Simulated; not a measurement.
Ionisation ladder of neptunium, from Np LXVII to Np LXXXVIII. Each ion is in the ground configuration listed by NIST, and IE = E(next ion) - E(this ion). All-electron calculation, scalar-relativistic Kohn-Sham, LDA (Slater exchange, VWN5 correlation), spin-polarised, spherical densities, finite nucleus; open shells are filled with parallel spins first (spin-orbit coupling, left out, can overturn this in heavy ions); Fermi nuclear charge, rms radius 5.7436 fm. Program: a radial shooting solver on a logarithmic mesh with Libxc functionals.

| species | configuration | E (hartree) | IE, Delta-SCF (eV) | -e(HOMO) (eV) | HOMO | IE, NIST (eV) | kind | error (eV) |
|---|---|---|---|---|---|---|---|---|
| Np LXVII | [Ar] 3d9 | -24652.5007 | 7863.7 | 7782.7 | 3d down | 7770 | theory | +93.7 |
| Np LXVIII | [Ar] 3d8 | -24363.5148 | 8036.4 | 7955.0 | 3d down | 7950 | theory | +86.4 |
| Np LXIX | [Ar] 3d7 | -24068.1827 | 8209.8 | 8128.1 | 3d down | 8130 | theory | +79.8 |
| Np LXX | [Ar] 3d6 | -23766.4773 | 8383.7 | 8301.9 | 3d down | 8310 | theory | +73.7 |
| Np LXXI | [Ar] 3d5 | -23458.3805 | 8606.2 | 8521.6 | 3d up | 8480 | theory | +126.2 |
| Np LXXII | [Ar] 3d4 | -23142.1092 | 8786.1 | 8701.0 | 3d up | 8890 | theory | -103.9 |
| Np LXXIII | [Ar] 3d3 | -22819.2251 | 8966.9 | 8881.4 | 3d up | 9070 | theory | -103.1 |
| Np LXXIV | [Ar] 3d2 | -22489.6961 | 9148.5 | 9062.6 | 3d up | 9270 | theory | -121.5 |
| Np LXXV | [Ar] 3d1 | -22153.4964 | 9330.4 | 9244.4 | 3d up | 9450 | theory | -119.6 |
| Np LXXVI | [Ar] | -21810.6097 | 10258.9 | 10185.4 | 3p | 9970 | theory | +288.9 |
| Np LXXVII | [Ne] 3s2 3p5 | -21433.6020 | 10420.3 | 10347.1 | 3p down | 10130 | theory | +290.3 |
| Np LXXVIII | [Ne] 3s2 3p4 | -21050.6619 | 10579.3 | 10507.3 | 3p down | 10300 | theory | +279.3 |
| Np LXXIX | [Ne] 3s2 3p3 | -20661.8788 | 10784.8 | 10708.8 | 3p up | 10470 | theory | +314.8 |
| Np LXXX | [Ne] 3s2 3p2 | -20265.5432 | 10949.2 | 10873.4 | 3p up | 11730 | theory | -780.8 |
| Np LXXXI | [Ne] 3s2 3p1 | -19863.1674 | 11111.0 | 11036.4 | 3p up | 11930 | theory | -819.0 |
| Np LXXXII | [Ne] 3s2 | -19454.8452 | 12359.4 | 12290.0 | 3s | 12320 | theory | +39.4 |
| Np LXXXIII | [Ne] 3s1 | -19000.6468 | 12539.8 | 12469.9 | 3s up | 12500 | theory | +39.8 |
| Np LXXXIV | [Ne] | -18539.8165 | 26944 | 26741 | 2p | 25870 | theory | +1074.4 |
| Np LXXXV | [He] 2s2 2p5 | -17549.6298 | 27380 | 27178 | 2p down | 26300 | theory | +1080.3 |
| Np LXXXVI | [He] 2s2 2p4 | -16543.4214 | 27808 | 27610 | 2p down | 26770 | theory | +1037.8 |
| Np LXXXVII | [He] 2s2 2p3 | -15521.5053 | 28384 | 28172 | 2p up | 27210 | theory | +1173.5 |
| Np LXXXVIII | [He] 2s2 2p2 | -14478.4300 | 28830 | 28619 | 2p up | 31910 | theory | -3080.0 |

Reference values: NIST Atomic Spectra Database (exp. = measured, semi-emp. = semi-empirical, theory = theoretical value adopted there). The ionisation energy per charge of the ion left behind rises most, in proportion, at Np LXXXIV ([Ne]), from 151.08 to 320.77 eV. Open shells are spherical and high-spin; term and fine-structure splittings are not resolved. Spin-orbit splitting is averaged out at the scalar-relativistic level.

Cost: 23 timed runs behind this took 0.06 to 0.15 s of wall time each (median 0.12 s), on one thread (processor not recorded).
